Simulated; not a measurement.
Compare A (`B[C@@H]1C[Si@@H]1F`) with its isomer B (`FB1CC1[SiH3]`).

Isolated molecules relaxed with PBE0-D4/def2-TZVP; ΔE leaves out vibrations. CCSD(T)/CBS is the MP2 limit (def2-TZVPP, def2-QZVPP) plus CCSD(T) − MP2 in def2-TZVPP, frozen cores. DFT in def2-TZVPP. B3LYP here is the variant with VWN-RPA as its local correlation; programs differ in this.

Problem. Which isomer does CCSD(T)/CBS put lower? Give the gap. (An estimate is asked.)

Solution. The calculation gave: A, by 31.1 kJ/mol.

Problem. Give E(B) − E(A) in kJ/mol with B3LYP-D4, CCSD(T)/def2-TZVPP, CCSD/def2-TZVPP, ωB97M-V, B3LYP, r2SCAN-D4, MP2/def2-TZVPP. (Estimate.)

Solution. The program gave: B3LYP-D4 22.1, CCSD(T)/def2-TZVPP 26.8, CCSD/def2-TZVPP 24.4, ωB97M-V 25.7, B3LYP 20.3, r2SCAN-D4 27.8, MP2/def2-TZVPP 32.3. None reverses the order clearly.

Largest T1 diagnostic: 0.012.

In def2-TZVPP, CCSD(T) changes the Hartree–Fock value by +14.4 kJ/mol (the triples alone add +2.4 kJ/mol) and MP2 changes it by +20.0 kJ/mol.

Wall times of runs on species here (11 atoms): PBE0-D4/def2-TZVPP single point (2 runs), 2.4 to 4.6 s each; CCSD(T)/def2-TZVPP single point (2 runs), 1.7 to 3.3 min each. They ran on 4 threads of Arm Neoverse N1 or Arm Neoverse V2. The hosts were shared, and the program was a development build.
